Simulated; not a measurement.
Reactions of `C[SiH](F)[SiH2]N`.

Gas-phase electronic energies from the program, PBE0-D4/def2-TZVP geometries. CCSD(T)/CBS is the MP2 limit (def2-TZVPP, def2-QZVPP) plus CCSD(T) − MP2 in def2-TZVPP, frozen cores. This one scheme is used for every species. DFT in def2-TZVPP. def2 core potentials past Kr. For In, Se outer-core shells are correlated without core-valence functions, which leaves a few kJ/mol of doubt a bond. Scalar relativity is left out up to krypton. Each species was taken in one conformer, which may not be the lowest. Close contacts that the SMILES don't draw, and that count in the energies: In···N 2.39 Å in `N[SiH2][NH][InH2]`.

```
                                                                                 reaction  CCSD(T)/CBS(def2) (kJ/mol)
                               `C[SiH](F)[SiH2]N` + `OBCl` → `N[SiH2]B(O)Cl` + `C[SiH2]F`                           ?
                       `C[SiH](F)[SiH2]N` + `OC[SiH2]O` → `COC[SiH2]O` + `N[SiH2][SiH2]F`                           ?
`C[SiH](F)[SiH2]N` + `F[SiH]([SiH3])[SiH3]` → `N[SiH2][SiH](F)[SiH3]` + `C[SiH](F)[SiH3]`                          -1
                                        `C[SiH](F)[SiH2]N` + H₂ → `C[SiH](F)[SiH3]` + NH₃                          15
                                       `C[SiH](F)[SiH2]N` + H–F → `N[SiH2]F` + `C[SiH2]F`                           ?
            `C[SiH](F)[SiH2]N` + `N=C[SiH2][SeH]` → `C[SiH](F)[SeH]` + `N=C[SiH2][SiH2]N`                         -28
                                 `C[SiH](F)[SiH2]N` + `O=CO` → `N[SiH2]OC=O` + `C[SiH2]F`                        -119
                                    `C[SiH](F)[SiH2]N` + `BO` → `BO[SiH](C)F` + `N[SiH3]`                        -125
                                     `C[SiH](F)[SiH2]N` + HCl → `C[SiH](F)Cl` + `N[SiH3]`                        -126
                    `C[SiH](F)[SiH2]N` + `[NH2][InH2]` → `N[SiH2][NH][InH2]` + `C[SiH2]F`                        -120
```

Fill in the missing values. (Best estimate.)

The program gave: `C[SiH](F)[SiH2]N` + `OBCl` → `N[SiH2]B(O)Cl` + `C[SiH2]F`: +8.7 kJ/mol; `C[SiH](F)[SiH2]N` + `OC[SiH2]O` → `COC[SiH2]O` + `N[SiH2][SiH2]F`: +89.7 kJ/mol; `C[SiH](F)[SiH2]N` + H–F → `N[SiH2]F` + `C[SiH2]F`: -172.2 kJ/mol.

Largest T1 diagnostic: 0.016, for `O=CO`.

Wall times of runs on species here (2 to 13 atoms): PBE0-D4/def2-TZVPP single point (26 runs), 0.05 to 5.5 s each on 2 to 4 threads; PBE0-D4/def2-TZVP relaxation (26 runs), 0.15 s to 2 min each on 2 to 4 threads; MP2/def2-QZVPP single point (18 runs), 8 to 38 s each on 2 to 4 threads; CCSD(T)/def2-QZVPP single point (8 runs), 0.15 s to 8 min each on 2 to 4 threads; CCSD(T)/def2-TZVPP single point (26 runs), 0.1 s to 13 min each on 2 to 4 threads, plus one NVIDIA H100 GPU for one of the runs; PBE0-D4/def2-TZVP vibrational analysis (20 runs), 0.15 s to 4.5 min each on 2 to 4 threads. They ran on various AMD EPYC, Arm Neoverse and Intel Xeon processors (where recorded). Some hosts and some GPUs were shared, and the program was a development build.
